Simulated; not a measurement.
Values are calculated unless marked as measured or tabulated.
The molybdenum ion Mo3+, configuration [Kr] 4d3. Code: a radial shooting solver on a logarithmic mesh with Libxc functionals. Model: Dirac Kohn-Sham, AM05, spin-unpolarised, spherical densities, finite nucleus; open shells are shared between the two j in proportion to 2j + 1; Fermi nuclear charge, rms radius 4.4091 fm.

Unscreened Slater integrals over Kohn-Sham orbitals (hartree). Large and small components are both included.

\begin{tabular}{lr}
integral & value \\ \hline
F0(4d5/2,4d5/2) & 0.56196 \\
F2(4d5/2,4d5/2) & 0.28451 \\
F4(4d5/2,4d5/2) & 0.18668 \\
F0(4d5/2,4d3/2) & 0.56405 \\
F2(4d5/2,4d3/2) & 0.28551 \\
G2(4d5/2,4d3/2) & 0.28542 \\
G4(4d5/2,4d3/2) & 0.18728 \\
F0(4d5/2,4p3/2) & 0.63175 \\
F2(4d5/2,4p3/2) & 0.31125 \\
G1(4d5/2,4p3/2) & 0.38810 \\
G3(4d5/2,4p3/2) & 0.23724 \\
F0(4d5/2,4p1/2) & 0.63685 \\
G3(4d5/2,4p1/2) & 0.23458 \\
F0(4d3/2,4d3/2) & 0.56616 \\
F2(4d3/2,4d3/2) & 0.28655 \\
F0(4d3/2,4p3/2) & 0.63481 \\
F2(4d3/2,4p3/2) & 0.31360 \\
G1(4d3/2,4p3/2) & 0.39196 \\
G3(4d3/2,4p3/2) & 0.23964 \\
F0(4d3/2,4p1/2) & 0.64000 \\
G1(4d3/2,4p1/2) & 0.38831 \\
F0(4p3/2,4p3/2) & 0.73727 \\
F2(4p3/2,4p3/2) & 0.38814 \\
F0(4p3/2,4p1/2) & 0.74577 \\
G2(4p3/2,4p1/2) & 0.39183 \\
F0(4p1/2,4p1/2) & 0.75467 \\
\end{tabular}

Time and hardware: the run behind this took 0.1 s of wall time on one thread (processor not recorded).
